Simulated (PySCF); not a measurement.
# PdCp(CN)(PH3): computed shieldings and shifts

PdCp(CN)(PH3), C6H8NPPd, point group C1.

Geometry (Å), atoms numbered from 1 in this order:
```xyz
17

Pd    0.1514    0.0485   -0.4770
C     1.4441    0.2788    1.3208
C     0.9218   -1.0703    1.4578
C    -0.4576   -0.9697    1.6033
C    -0.8078    0.4394    1.5790
C     0.3813    1.2021    1.5282
H     2.4971    0.5336    1.2044
H     1.5076   -1.9859    1.3992
H    -1.1612   -1.7963    1.6926
H    -1.8145    0.8363    1.7102
H     0.4618    2.2871    1.5414
C     1.5022    0.0220   -1.8766
N     2.2922    0.0055   -2.7326
P    -1.3921    0.0401   -2.1012
H    -2.4646   -0.8887   -2.0441
H    -0.9377   -0.2000   -3.4178
H    -2.1525    1.2170   -2.3276
```

GIAO calculations in PySCF 2.14 on the PBE0-D3(BJ)/def2-SVP structure: isolated species, scalar relativity only through the core potential, equivalent atoms averaged; basis pcSseg-1 (def2-TZVP on Pd).

Task: Give the isotropic shieldings (ppm) with KT2, PBE0.

Result: 
| atoms | environment | KT2 | PBE0 |
| --- | --- | --- | --- |
| P14 | phosphorus bonded to Pd, 3 H | 481.2 | 462.4 |
| N13 | nitrogen bonded to C | -95.3 | -117.6 |
| C12 | carbon bonded to N, Pd | 79.1 | 56.9 |
| C2/C3/C4/C5/C6 | carbon bonded to 2 C, Pd, H | 88.9 | 82.9 |
| H7/H8/H9/H10/H11 | hydrogen on a carbon bonded to 2 C, Pd | 25.54 | 25.56 |
| H15/H16/H17 | hydrogen on a phosphorus bonded to Pd | 26.92 | 27.13 |
| HOMO–LUMO gap (eV) | – | 2.10 | 4.04 |

Task: And the chemical shifts, against references computed in the same way?

Result: 
```csv
atoms,"nucleus, reference",KT2,PBE0
P14,"31P, H3PO4",-155.8,-152.3
N13,"15N, NH3",359.6,383.3
C12,"13C, TMS",104.1,127.5
C2/C3/C4/C5/C6,"13C, TMS",94.3,101.6
H7/H8/H9/H10/H11,"1H, TMS",5.64,5.71
H15/H16/H17,"1H, TMS",4.26,4.14
```

Task: Which part of the shielding of P14 depends on the functional?

Result: Diamagnetic: KT2 970, PBE0 967 ppm; paramagnetic: KT2 -488, PBE0 -505 ppm. The diamagnetic part, set mainly by inner electrons, hardly moves; the paramagnetic part goes with low-lying magnetically allowed excitations and carries the spread.

Pd is described by an effective core potential, so it has no shielding of its own here; spin–orbit effects on the atoms bonded to it, which can be large, are absent, and the values of these neighbours are rough. Experimental scales use liquid or dissolved standards, which lie at an offset from isolated NH3 (liquid NH3: subtract about 20 ppm) and H3PO4. Unscaled 15N shifts of sp2 nitrogen come out 20 to 40 ppm too high even then.

Wall time of the runs with 17 atoms in the input: PBE0/pcSseg-1 Pd:def2-TZVP NMR shielding, 64 s; KT2/pcSseg-1 Pd:def2-TZVP NMR shielding, 75 s. They ran on one thread of Arm Neoverse V1. This isn't a like-for-like benchmark. The hosts were shared, so the times are rough.
